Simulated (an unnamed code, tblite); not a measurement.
Removing and adding an electron: [Cu(dth)(H2O)2]2+ (C₄H₁₄CuO₂S₂²⁺). Charge 2, multiplicity 2. Geometry: PBE-D4/def2-SVP. The unnamed code, gas phase; energy differences of separate SCF runs; the oxidised species was run as a singlet alone; the reduced species was run as a singlet alone.

Cartesian coordinates in Å:
```
Cu 0.245 -1.158 0.307
S -0.355 0.769 1.490
C 1.257 1.391 2.065
C -0.827 1.929 0.140
C 0.030 1.788 -1.104
S 0.185 0.050 -1.694
C -1.470 -0.345 -2.342
H 1.073 2.332 2.622
H 1.653 0.627 2.760
H 1.968 1.564 1.236
H -0.775 2.957 0.558
H -1.899 1.712 -0.044
H 1.078 2.118 -0.949
H -0.373 2.386 -1.949
H -2.279 -0.091 -1.631
H -1.468 -1.432 -2.553
H -1.600 0.211 -3.293
O 0.476 -2.886 -0.763
H 1.149 -3.049 -1.456
H 0.118 -3.761 -0.510
O 0.594 -2.114 2.076
H 1.243 -2.837 2.198
H -0.021 -2.161 2.837
```

The xTB rows come from tblite.

Problem. Estimate orbital energies and vertical ionisation energies and electron affinities at: GFN1-xTB; GFN2-xTB; PBE-D4/def2-TZVP; r2SCAN-D4/def2-TZVP; PBE0-D4/def2-TZVP.

Solution. 
```json
{"level": "GFN1-xTB", "−HOMO (eV)": "–", "vertical IE (eV)": "21.06", "−LUMO (eV)": "–", "vertical EA (eV)": "16.04", "HOMO–LUMO gap (eV)": "–", "IE − EA (eV)": "5.02"}
{"level": "GFN2-xTB", "−HOMO (eV)": "–", "vertical IE (eV)": "20.25", "−LUMO (eV)": "–", "vertical EA (eV)": "15.22", "HOMO–LUMO gap (eV)": "–", "IE − EA (eV)": "5.03"}
{"level": "PBE-D4/def2-TZVP", "−HOMO (eV)": "13.72", "vertical IE (eV)": "16.35", "−LUMO (eV)": "12.98", "vertical EA (eV)": "10.19", "HOMO–LUMO gap (eV)": "0.74", "IE − EA (eV)": "6.15"}
{"level": "r2SCAN-D4/def2-TZVP", "−HOMO (eV)": "14.07", "vertical IE (eV)": "16.57", "−LUMO (eV)": "12.88", "vertical EA (eV)": "10.12", "HOMO–LUMO gap (eV)": "1.18", "IE − EA (eV)": "6.45"}
{"level": "PBE0-D4/def2-TZVP", "−HOMO (eV)": "15.22", "vertical IE (eV)": "16.99", "−LUMO (eV)": "11.99", "vertical EA (eV)": "10.31", "HOMO–LUMO gap (eV)": "3.23", "IE − EA (eV)": "6.67"}
```

   HOMO and LUMO are the levels of the spin that leaves or enters (xTB has no such levels and no spin-polarisation term). Other spin states of the ions may lie lower, which would lower the ionisation energy or raise the affinity. Raw xTB energy differences between charge states are shifted by several eV; the methods need an empirical correction for them.

Wall-clock times with 23 atoms in the input: PBE-D4/def2-TZVP single point in the unnamed code (3 runs), 7.5 to 15 s each on 4 threads; r2SCAN-D4/def2-TZVP single point in the unnamed code (3 runs), 12 to 27 s each on 4 threads; PBE0-D4/def2-TZVP single point in the unnamed code (3 runs), 16 to 57 s each on 4 threads. They ran on Intel Xeon Platinum 8488C. The times give a sense of scale, and aren't a controlled comparison. The hosts were shared, so the times are rough. The unnamed code was a development build.
